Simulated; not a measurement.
`CSB(F)F` + CH₃OH → `COB(F)F` + CH₃SH at 400 K and 1 bar (ligand exchange at a B–S bond).

Gas-phase electronic energies from the program, PBE0-D4/def2-TZVP geometries. CCSD(T)/CBS is the MP2 limit (def2-TZVPP, def2-QZVPP) plus CCSD(T) − MP2 in def2-TZVPP, frozen cores. This one scheme is used for every species. One conformer a species, not always the lowest.

```csv
species,CCSD(T)/CBS energy (Eh),H − E (kJ/mol),S (J/(mol·K))
`CSB(F)F`,-662.16308,156.7,358.9
CH₃OH,-115.61712,151.2,252.6
`COB(F)F`,-339.57759,164.6,341.6
CH₃SH,-438.22835,138.7,269.4
```

H − E and S are ideal-gas, rigid-rotor, harmonic terms from PBE0-D4/def2-TZVP, for one conformer and one mirror image of each species. 1 Eh = 2625.50 kJ/mol, R = 8.31446 J/(mol·K).

Question: By hand: ΔE, ΔH, ΔS and ΔG.

Answer: ΔE = (-339.57759) + (-438.22835) − (-662.16308) − (-115.61712) = -0.02574 Eh = -67.6 kJ/mol. Δ(H − E) = 164.6 + 138.7 − 156.7 − 151.2 = -4.6, so ΔH = -72.2 kJ/mol. ΔS = 341.6 + 269.4 − 358.9 − 252.6 = -0.5 J/(mol·K). ΔG = -72.2 − 400 × (-0.5)/1000 = -72.0 kJ/mol.

Question: By hand: the equilibrium constant, and the temperature at which ΔG would vanish if ΔH and ΔS stayed fixed.

Answer: log₁₀ K = −ΔG/(RT ln 10) = 9.4. ΔG = 0 at ΔH/ΔS = 144400 K, far beyond where these terms or the molecules hold.

The number of gas molecules stays the same, so ΔS is small and ΔH decides. A doubt of 5 kJ/mol in ΔE shifts log₁₀ K by 0.7 here. Other conformers and mirror images would add mixing entropy, several J/(mol·K) or more a flexible species. Modes under 60 cm⁻¹, often nearly free rotors, make the harmonic entropy too high. These are equilibria of isolated gas molecules and say nothing of rates. Largest T1 diagnostic: 0.012 (customary marks: 0.02 for closed shells, 0.045 for open ones).

Wall-clock times of runs on species here (6 to 8 atoms): PBE0-D4/def2-TZVPP single point (4 runs), 0.35 to 3.3 s each on 2 to 4 threads; PBE0-D4/def2-TZVP relaxation (4 runs), 2.7 to 45 s each on 2 to 4 threads, plus one NVIDIA H100 GPU for one of the runs; MP2/def2-QZVPP single point (2 runs), 22 to 25 s each on 2 threads; CCSD(T)/def2-QZVPP single point (2 runs), 14 to 87 s each on 2 to 4 threads. They ran on AMD EPYC 7R13 or Intel Xeon 6975P-C (where recorded). Some hosts and some GPUs were shared, and the program was a development build.
